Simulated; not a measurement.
The numbers below are computed, except where a source is named.
Removal energies from the oganesson ion Og4+, [Rn] 5f14 6d10 7s2 7p2, by Delta-SCF beside the eigenvalue of the level emptied. Code: a radial shooting solver on a logarithmic mesh with Libxc functionals. Model: scalar-relativistic Kohn-Sham, PBEsol, spin-polarised, spherical densities, finite nucleus; Fermi nuclear charge, rms radius of each element as measured or else 0.836 A^(1/3) + 0.57 fm. Open shells are filled with parallel spins first.

removed from         final configuration  Delta-SCF (eV)  -eigenvalue (eV)
7p                [Rn] 5f14 6d10 7s2 7p1          46.725            42.086
7s                [Rn] 5f14 6d10 7s1 7p2          71.018            65.158
6d                 [Rn] 5f14 6d9 7s2 7p2          82.854            75.361
6p            [Hg] 5f14 6p5 6d10 7s2 7p2          160.53            151.87

Cost: 5 timed runs behind this needed 0.41 to 0.53 s of wall time each (median 0.45 s), on one thread (processor not recorded).
